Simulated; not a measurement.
Reaction (ligand exchange at the Si–O bond): `O[SiH2]O[SiH2][SiH3]` + `CN[SiH3]` → `CN([SiH3])[SiH2]O` + `O[SiH2][SiH3]`

Calculated with an electronic-structure code (gas phase, PBE0-D4/def2-TZVP geometries, no zero-point term in ΔE). CCSD(T)/CBS is the MP2 limit (def2-TZVPP, def2-QZVPP) plus CCSD(T) − MP2 in def2-TZVPP, frozen cores. DFT in def2-TZVPP. B3LYP here is the variant with VWN-RPA as its local correlation; programs differ in this. One conformer a species, not always the lowest.

Task: Is it downhill or uphill in electronic energy at CCSD(T)/CBS, and by how much? (Estimate.)

Result: Computed: Uphill: ΔE = +56.0 kJ/mol.

Task: What do these levels give: PBE-D4, ωB97X-V, B2PLYP, PBE, B3LYP, MP2/def2-TZVPP, SCS-MP2/def2-TZVPP, CCSD/def2-TZVPP, HF/def2-QZVPP, SCS-MP2/def2-QZVPP, MP2/CBS(def2), CCSD/CBS(def2)? (Best estimate.)

Result: The calculation gave: PBE-D4 49.2, ωB97X-V 57.7, B2PLYP 60.2, PBE 51.1, B3LYP 63.0, MP2/def2-TZVPP 53.7, SCS-MP2/def2-TZVPP 58.1, CCSD/def2-TZVPP 58.9, HF/def2-QZVPP 77.8, SCS-MP2/def2-QZVPP 58.7, MP2/CBS(def2) 54.3, CCSD/CBS(def2) 59.5 kJ/mol.

Largest T1 diagnostic among the species: 0.012.

The D4 term adds −3.2 kJ/mol with B3LYP and −1.5 kJ/mol with PBE0; it sums over pairs of atoms, weighted by their polarisabilities, and B3LYP, whose exchange is more repulsive, gets the larger term. In def2-TZVPP, CCSD(T) changes the Hartree–Fock value by −21.3 kJ/mol (the triples alone add −3.5 kJ/mol) and MP2 changes it by −23.0 kJ/mol. From PBE to PBE0 (25 % exact exchange), in def2-TZVPP and without D4, ΔE moves by +3.8 kJ/mol.

Wall-clock times of runs on species here (9 to 14 atoms): PBE-D4/def2-TZVPP single point (4 runs), 2.2 to 7 s each on 2 to 4 threads, plus one NVIDIA H100 GPU for one of the runs; PBE0-D4/def2-TZVP vibrational analysis (2 runs), 80 s to 2.8 min each on 2 threads. They ran on AMD EPYC 7R13 or Intel Xeon Platinum 8581C (where recorded). Some hosts and some GPUs were shared with other jobs. The program was a development build.
